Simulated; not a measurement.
# Four-centre ligand exchange

Start structure (CH6AlBr, closed shell), relaxed at PBE0-D4/def2-TZVP:

| atom | x (Å) | y (Å) | z (Å) |
| --- | --- | --- | --- |
| Al1 | -1.0124 | 0.4654 | -0.0655 |
| C2 | 0.9330 | 0.6763 | -0.2375 |
| H3 | -1.8987 | 0.2130 | -1.3648 |
| H4 | -1.7421 | 0.9241 | 1.2740 |
| H5 | 0.5754 | -2.2475 | 0.5724 |
| Br6 | -0.8466 | -2.2547 | 0.6568 |
| H7 | 1.4602 | 0.4891 | 0.7030 |
| H8 | 1.1723 | 1.7056 | -0.5283 |
| H9 | 1.3588 | 0.0286 | -1.0101 |

The step: CH₅Al ([CH3][AlH2]) + HBr → AlH₂Br ([AlH2][Br]) + CH₄; bonds formed: C2–H5; dative contacts that become bonds: Al1–Br6; bonds broken: Al1–C2, H5–Br6. Basis: def2-TZVPP and def2-QZVPP; cores frozen in the correlated methods. Filled d shells of the heavier atoms are correlated. The def2 sets are not built for correlating such inner shells, so the correlated values are less sure here. Extrapolation: Hartree–Fock as exp(−7.88 √X), correlation as X^−2.97. Energies below are by CCSD(T) at an estimated basis limit (MP2 extrapolated from triple and quadruple zeta, plus CCSD(T) − MP2 in triple zeta).

Q: What are the electronic barrier and the energy of the step, from the start structure to the end structure? (An estimate is asked for; the value comes from the calculation.)

A: By the calculation: Barrier 6.97 kcal/mol; step energy -38.45 kcal/mol (downhill); reverse barrier, their difference, 45.43 kcal/mol. Barrier and step energy count from the start structure, the reverse barrier from the end structure.

The saddle point: One imaginary mode of 383i cm⁻¹.
```json
{"pair": "Al1–Br6", "start (Å)": "2.82", "saddle (Å)": "2.69", "end (Å)": "2.27"}
{"pair": "C2–H5", "start (Å)": "3.05", "saddle (Å)": "1.77", "end (Å)": "1.10"}
{"pair": "Al1–C2", "start (Å)": "1.96", "saddle (Å)": "2.02", "end (Å)": "2.84"}
{"pair": "H5–Br6", "start (Å)": "1.42", "saddle (Å)": "1.53", "end (Å)": "2.96"}
```

Zero-point energy (harmonic, PBE0-D4): ZPE is 35.23 kcal/mol at the start and 34.79 kcal/mol at the saddle, so the barrier goes from 6.97 to 6.53 kcal/mol.

T1 diagnostic: at most 0.009. The start structure is not quite a true minimum (one mode of 56i cm⁻¹). The end structure is not quite a true minimum (one mode of 64i cm⁻¹).

Labels in which every atom is bracketed show which atoms are joined, not bond orders.

For scale, one of the runs: CCSD(T)/def2-TZVPP, 205 basis functions, launched by `dft run in.yaml --threads 4 --pin off --events-out ev --progress --plain --max-ram 9574MiB`. Hardware: 4 CPU threads of an Arm Neoverse V1, shared host. Wall time 62 s; peak host memory 2.6 GiB.
